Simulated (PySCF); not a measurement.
C7H13O (SMILES CCCC[CH]C(C)=O), doublet, geometry from GFN2-xTB. Base run: R2SCAN/STO-3G (PySCF).

The PySCF input:
```python
from pyscf import gto, scf, dft

mol = gto.M(
    atom='''
C     3.61424555    0.39941865   -1.19601457
C     2.41605260    1.01268888   -0.48143226
C     1.37698829   -0.04741194   -0.12825643
C     0.15928266    0.56965020    0.59200839
C    -0.80981995   -0.47285613    0.96700073
C    -2.12886193   -0.64423156    0.45905463
C    -2.64331553    0.35454242   -0.55768662
O    -2.83428716   -1.58136827    0.83793638
H     4.34393693    1.16701503   -1.44193397
H     3.30249949   -0.08605667   -2.11804875
H     4.09650889   -0.34336276   -0.56462344
H     2.75264348    1.50943065    0.43130017
H     1.95973128    1.77002798   -1.12279773
H     1.82984240   -0.80466438    0.51411371
H     1.03525063   -0.54334611   -1.03885416
H    -0.28981711    1.33052280   -0.04513275
H     0.53215746    1.05469533    1.50138072
H    -0.47613735   -1.22613858    1.66824528
H    -1.99812311    0.37401496   -1.43322475
H    -2.67507840    1.35140769   -0.12258998
H    -3.64654731    0.06659718   -0.85936852
''',
    basis='sto-3g',
    spin=1,
    verbose=4,
)

mf = dft.UKS(mol)
mf.xc = 'r2scan'
mf.kernel()
```

Variants of this job, named by their change:

```
change                                                                            ΔE vs base (mEh)  SCF cycles  <S^2>                outcome
--------------------------------------------------------------------------------  ----------------  ----------  -----  ---------------------
base                                                                                         0.000          12  0.780              converged
conv_tol_grad = 1e-7                                                                         0.000          17  0.780              converged
level_shift = 1.0 (with mf.max_cycle = 100)                                                  0.000          77  0.780              converged
solver = newton                                                                              0.000           -  0.780              converged
diis = off; damp = 0.3 (with mf.diis_start_cycle = 200; with mf.max_cycle = 150)                 -           -      -  cut at the time limit
conv_tol = 1e-6                                                                              0.001           9  0.780              converged
damp = 0.5; diis_start_cycle = 5                                                             0.000          18  0.780              converged
init_guess = vsap                                                                            0.000          14  0.780              converged
conv_tol = 1e-12                                                                             0.000          16  0.780              converged
init_guess = mod_huckel                                                                      0.000          16  0.780              converged
```

Open shells are given as the SCF converged; they aren't shown to be the lowest states, and a large step between rows can be another state.
